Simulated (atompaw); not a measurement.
## PBE PAW (atompaw) dataset for neptunium (Np), scalar-relativistic all-electron reference.

neptunium, PAW, made with atompaw 4.2.0.5 (PBE, scalar-relativistic). Core [Rn], reference 5f4 6d1 7s2 7p0. Waves: 7s (bound): rc 3.00 bohr; 7s channel at 0.05 Ry: rc 3.00 bohr; 7p (bound, empty): rc 3.00 bohr; 7p channel at 3.1 Ry: rc 3.00 bohr; 6d (bound): rc 3.00 bohr; 6d channel at 0.95 Ry: rc 3.00 bohr; 5f (bound): rc 1.60 bohr; 5f channel at 0.65 Ry: rc 1.60 bohr. Local part: ultrasoft scheme with l = 4 at 0 Ry, radius 2.95 bohr. Core correction: smooth core density matched at 1.95 bohr. Augmentation charge: besselshape compensation charge, radius 2.30 bohr; PAW radius 3.00 bohr; waves and projectors: custom polynom2 7 10 vanderbiltortho.

All-electron outer shells of the reference configuration (PBE, scalar-relativistic, ld1.x):

| shell | level (eV) | outermost node (bohr) | outermost maximum (bohr) |
| --- | --- | --- | --- |
| 6s | -49.96 | 0.76 | 1.32 |
| 6p | -23.99 | 0.87 | 1.58 |
| 7s | -4.30 | 1.71 | 3.42 |
| 5f | -4.27 | 0.43 | 1.02 |
| 6d | -2.26 | 1.05 | 2.35 |
| 7p | -1.14 | 2.17 | 4.92 |

Results:

```json
{
  "Cutoffs needed": "230 Ry and over 300 Ry (the cutoffs (Ry, on a coarse ladder) from which the occupation-weighted sum of valence levels, in a spherical-Bessel basis at the reference potential, stays within 10 and 1 mRy of its value at 400 Ry)",
  "Ghost test": "ghost states, extra bound levels that the all-electron valence spectrum of the same l lacks: s at -27.1 eV, p at -11.5 eV; a true bound ghost makes a file unfit for plane-wave use (spherical-Bessel basis up to 400 Ry, 20 bohr box)",
  "Lowest eigenvalue of the overlap operator": "0.33 (s channel)",
  "Overlap eigenvalues printed by atompaw (projector basis)": "0.0778, 0.111, 0.441, 2.87, 299, 1.46e+03, 1.73e+03, 2.22e+03",
  "Share of each valence orbital outside the PAW sphere": "7s 76 %, 7p 95 %, 6d 48 %, 5f 3 %"
}
```

Generation and tests took about 10 s on one core of a shared server CPU.
